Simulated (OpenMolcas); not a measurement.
# Multiplet structure of At VI

* Program: OpenMolcas 26.06
* Method: CASSCF
* Basis: ANO-RCC-VQZP [9s8p6d4f3g]
* Scalar Hamiltonian: DKH2, point nucleus
* Active space: 2 electrons in 8 orbitals (6s 6p 7s 7p)
* State averaging: 2S+1 = 3 even, 3 roots; 2S+1 = 1 even, 7 roots; 2S+1 = 3 odd, 3 roots; 2S+1 = 1 odd, 3 roots
* Spin-orbit coupling: state interaction with AMFI integrals over the reference wave functions, term energies averaged over their components

Spin-free terms above the lowest, with the occupations of the reference (each correlating shell added to its valence partner):

```tsv
Configuration	Term	E (cm-1)	Occupations
6s2	1S	0.0	6s 1.97 6p 0.03
6s 6p	3P*	113235	6s 1.00 6p 1.00
6s 6p	1P*	154979	6s 1.00 6p 1.00
```

With spin-orbit coupling, above the lowest level:

| Configuration | Term | J | E (cm-1) | g | Term weight % | Second |
| --- | --- | --- | --- | --- | --- | --- |
| 6s2 | 1S | 0 | 0.0 |  | 100 |  |
| 6s 6p | 3P* | 0 | 90907 |  | 100 |  |
| 6s 6p | 3P* | 1 | 98245 | 1.469 | 94 | 6 1P* |
| 6s 6p | 3P* | 2 | 124552 | 1.501 | 100 |  |
| 6s 6p | 1P* | 1 | 158958 | 1.032 | 94 | 6 3P* |
| 6p2 | 3P | 0 | 225048 |  | 86 | 14 1S |
| 6p2 | 3P | 1 | 245975 | 1.501 | 100 |  |

Spin-orbit coupling puts the lowest level 102 cm-1 below the lowest spin-free term.

Active for correlation alone: 7p 7s; no level in the range computed is led by a configuration that fills them, so any true level of that kind is missing. The ¹D term of p² mixes with s d, which this space lacks. Spin-orbit splittings of 6p shells tend to come out small when the coupling is added on scalar orbitals. Levels of configurations outside the active space are missing. The first state left out of the spin-orbit step lies near 320000 cm-1 above the lowest spin-free state of the reference (among the parities and spins computed), and the list stops at four fifths of that energy or lower.

The term weight is that of the spin-free term in the level, not the purity of its configuration. * marks odd parity.

Cost: the OpenMolcas run behind this took 35 s on one thread (processor not recorded).
